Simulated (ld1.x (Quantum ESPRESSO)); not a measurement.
Before and after: TM potential for Cm (Z = 96)

ld1.x (Quantum ESPRESSO) 7.5 input, shortened:

```
&input
   title='Cm', zed=96., rel=2, dft='PBE', iswitch=3,
   config='[Rn] 5f7 6d1 7s0 7p0', rel_dist='average'
 /
 &inputp
   pseudotype=2, tm=.true., lloc=-1, rcloc=2.00,
   nlcc=.false.
 /
4
7S  1  0   0.00   0.00  2.90  2.90  0.0
7P  2  1   0.00   0.00  4.20  4.20  0.0
6D  3  2   1.00   0.00  3.80  3.80  0.0
5F  4  3   7.00   0.00  1.25  1.25  0.0
 &test
   configts(1)='5f7 6d1 7s0 7p0'
 /
```

Open shells are filled in proportion to 2j + 1 (rel_dist='average').

All-electron outer shells of the reference configuration (PBE, scalar-relativistic, ld1.x):

```csv
shell,level (eV),outermost node (bohr),outermost maximum (bohr)
6s,-69.97,0.72,1.23
6p,-39.80,0.82,1.49
5f,-20.66,0.40,0.91
7s,-15.89,1.59,3.00
6d,-14.52,0.98,2.11
7p,-10.52,2.00,3.90
```

Change: all radii scaled by about 1.15 (s 3.34, p 4.82, d 4.36, f 1.44 bohr); local potential all-electron potential smoothed inside 2.30 bohr (lloc = -1).

Cutoffs: the cutoffs (Ry, on a coarse ladder) from which the occupation-weighted sum of valence levels, in a spherical-Bessel basis at the reference potential, stays within 10 and 1 mRy of its value at 400 Ry; they do not see the model core or the augmentation charge, which bear on the density cutoff. Errors are all-electron minus pseudo energies relative to the spin-unpolarised reference configuration.

Problem. Predict the effect on cutoff, ghosts and configuration errors.

Solution. The potential gets softer (160 Ry and 180 Ry → 140 Ry and 160 Ry); both files keep a bound ghost (p, s); of the 7 tests that both files solve, the error grows in 3 and shrinks in 0 by more than 15 % and 0.3 meV (median size 243.3 → 317.3 meV). A larger radius leaves more room for a smooth pseudo-wave, so fewer plane waves are needed. More of the atom is replaced by a form fitted at one configuration, so other configurations suffer.

```tsv
quantity	base	changed
cutoff, loose	160 Ry	140 Ry
cutoff, tight	180 Ry	160 Ry
loose cutoff by channel (10 mRy a level)	d 10 Ry, f 140 Ry	d 8 Ry, f 110 Ry
bound ghosts	s, p3/2, p1/2	s, p3/2, p1/2
error for 5f7 6d1 7s2 7p0, meV [ΔE -19.99 eV]	+403	+378
error for 5f7 6d1 7s1 7p0, meV [ΔE -12.84 eV]	+149	+141
error for 5f7 6d0 7s0 7p0, meV [ΔE 18.72 eV]	+141	+181
error for 5f8 6d1 7s0 7p0, meV [ΔE -14.17 eV]	-402	-452
error for 5f7 6d1.5 7s1.5 7p0, meV [ΔE -18.72 eV]	+357	+339
error for 5f8 6d0 7s1 7p0, meV [ΔE -16.73 eV]	-234	-317
error for 5f6 6d1 7s2 7p0, meV [ΔE -7.70 eV]	-243	-303
```

 A true bound ghost makes a file unfit for plane-wave use even where its test errors are small: the radial tests pick states by their node count and pass the ghost by.

Of two timed runs behind this, the shorter took 3.6 s of wall time and the longer 5.2 s, on one thread (processor not recorded).
